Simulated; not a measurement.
Cost and result up the ladder for (Me2Ga-mu-NCS)2 (C6H12Ga2N2S2) (24 atoms). The state is a singlet with charge 0. Geometry: r2SCAN-D4/def2-SVP.

```xyz
24

Ga   -1.222   -0.804    0.485
C    -2.858   -0.358   -0.491
C    -0.801   -2.046    1.937
N    -0.274    0.974    0.925
C    -0.515    1.838    1.748
S    -0.826    2.954    2.812
Ga    1.221    0.805   -0.486
C     2.867    0.363    0.475
C     0.783    2.048   -1.931
N     0.280   -0.979   -0.917
C     0.527   -1.848   -1.733
S     0.847   -2.971   -2.787
H    -3.242   -1.241   -1.028
H    -3.644   -0.010    0.199
H    -2.664    0.437   -1.227
H    -1.049   -3.081    1.651
H     0.270   -2.002    2.184
H    -1.377   -1.796    2.842
H     2.674   -0.403    1.241
H     3.631   -0.025   -0.218
H     3.281    1.255    0.972
H    -0.282    1.973   -2.196
H     0.992    3.087   -1.627
H     1.381    1.830   -2.830
```

The program on 4 threads of Arm Neoverse V2 on a shared host. Times are rough, and most runs start from the orbitals of an earlier one. PBE0-D4/def2-TZVP serves as the yardstick here, not as an exact answer. Differences are given only for rows in sets of like size (and for xTB, whose basis is part of the method), since another set adds its own error. Binding counts from free atoms at the same level (Ga doublet, C triplet, N quartet, S triplet, H doublet; other spins of the atoms weren't run), without zero-point energy or a counterpoise term.

Correlated methods freeze 36 core orbitals; core or outer-core shells of Ga are correlated, in sets that lack core-valence functions. The rows differ in basis, and correlated rows in double-zeta sets carry the largest basis error.

Correlated methods converge slowly with the basis, most of all in double-zeta sets.

```tsv
level	functions	wall time	binding energy per atom (eV)	difference from PBE0-D4/def2-TZVP (eV)
PBE-D4/def2-SVP	272	8 s	4.18	–
PBE0-D4/def2-SVP	272	15 s	4.09	–
PBE-D4/def2-TZVP	490	16 s	4.15	0.09
MP2/def2-SVP	272	19 s	3.91	–
r2SCAN-D4/def2-TZVP	490	35 s	4.06	0.00
PBE0-D4/def2-TZVP (with forces)	490	54 s	4.06	0.00
```
